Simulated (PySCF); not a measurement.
Computed shifts of a molecule C6H6O, B3LYP/pcSseg-1 (PySCF), GIAO, gas phase, equivalent atoms averaged, in ppm (number of nuclei): ¹³C: 175.2 (1), 109.0 (1), 82.6 (1), 81.4 (1), 75.0 (1), 25.3 (1). ¹H: 5.85 (1), 5.34 (2), 3.49 (1), 3.18 (1), 2.06 (1). References: ¹³C against TMS (σ = 181.3 ppm); ¹⁷O against H2O (σ = 333.8 ppm); ¹H against TMS (σ = 31.68 ppm), references at their B3LYP-D3(BJ)/def2-TZVP geometries, non-relativistic. Geometry optimised at B3LYP-D3(BJ)/def2-SVP. The values are those of a single conformer.

### Question
Which molecule gave these data?
A) C#CCC1=CCO1
B) C#CC1CC(=O)C1
C) O=C1C=CC=CC1
D) C=C1CC=CC1=O

### Answer
A, C#CCC1=CCO1
